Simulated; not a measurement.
The gallium ion Ga4+, 27 electrons, occupied as [Ar] 3d9.

All-electron calculation, scalar-relativistic Kohn-Sham, PBEsol, spin-polarised, spherical densities, finite nucleus; open shells are filled with parallel spins first; Fermi nuclear charge, rms radius 3.9973 fm. Program: a radial shooting solver on a logarithmic mesh with Libxc functionals.

Energy parts (hartree):
| part | energy |
|---|---|
| total | -1937.98483 |
| kinetic | 1970.87808 |
| electron-nucleus | -4614.40023 |
| Hartree | 777.92242 |
| exchange-correlation | -72.38511 |

Orbitals (lengths in bohr, moments of r in powers of bohr; r(max) is where P^2 peaks; r(90%) holds 90 % of the orbital's charge):
| orbital | occ. | eigenvalue (hartree) | r(max) | <r^2> | r(90%) | <1/r> |
|---|---|---|---|---|---|---|
| 1s up | 1 | -377.8047 | 0.03180 | 0.003182 | 0.0869 | 31.28 |
| 1s down | 1 | -377.8045 | 0.03180 | 0.003182 | 0.0869 | 31.28 |
| 2s up | 1 | -48.54950 | 0.1826 | 0.05606 | 0.337 | 6.840 |
| 2s down | 1 | -48.52089 | 0.1825 | 0.05602 | 0.337 | 6.842 |
| 2p up | 3 | -42.55733 | 0.1465 | 0.04464 | 0.312 | 6.711 |
| 2p down | 3 | -42.53577 | 0.1465 | 0.04460 | 0.312 | 6.713 |
| 3s up | 1 | -7.58193 | 0.5634 | 0.4829 | 0.967 | 2.200 |
| 3s down | 1 | -7.53324 | 0.5636 | 0.4839 | 0.968 | 2.197 |
| 3p up | 3 | -5.76802 | 0.5647 | 0.5277 | 1.03 | 2.054 |
| 3p down | 3 | -5.72005 | 0.5651 | 0.5294 | 1.03 | 2.050 |
| 3d up | 5 | -2.80379 | 0.5241 | 0.6894 | 1.24 | 1.739 |
| 3d down | 4 | -2.75654 | 0.5254 | 0.6983 | 1.25 | 1.732 |

The highest occupied level is 3d down at -75.009 eV. Summed over all electrons, <r^2> = 10.76 bohr^2, which gives a Langevin (diamagnetic) susceptibility term of -8.53 x 10^-6 cm^3/mol. The spin density at the nucleus is -0.4280 e/bohr^3 (1s -0.0315, 2s -0.9850, 3s 0.5886). Spin moment in Bohr magnetons: 1. For comparison, the ionisation energy in NIST's Atomic Spectra Database is 86.0 eV (semi-empirical). In exact Kohn-Sham theory the highest level is minus the ionisation energy, but local and semilocal functionals leave it too shallow, through self-interaction and a potential that decays too fast; potentials with the right tail come closer. The electron density at the nucleus is 2.848e+04 e/bohr^3 (large components only).

Cost: the calculation behind this took 0.12 s on one thread (processor not recorded).
